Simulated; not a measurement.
The gradient vanishes at this geometry of CH5BO.

```xyz
8

O      0.0421     0.5833    -0.4588
B      1.2189     0.5696     0.2027
C     -0.9751    -0.3942    -0.2131
H      1.4435    -0.2829     1.0313
H      2.0018     1.4373    -0.0809
H     -0.6584    -1.1139     0.5576
H     -1.8870     0.1246     0.1139
H     -1.1858    -0.9236    -1.1528
```
Charge 0, spin multiplicity 1.

Task: A frequency calculation with PBE/def2-TZVP, restricted follows. What does it show?

Result: Minimum. Harmonic wavenumbers (cm⁻¹): 148, 393, 442, 909, 986, 1002 (the lowest ones). Another start of this set ends 98.6 kJ/mol lower at this level (CBO; Cs).
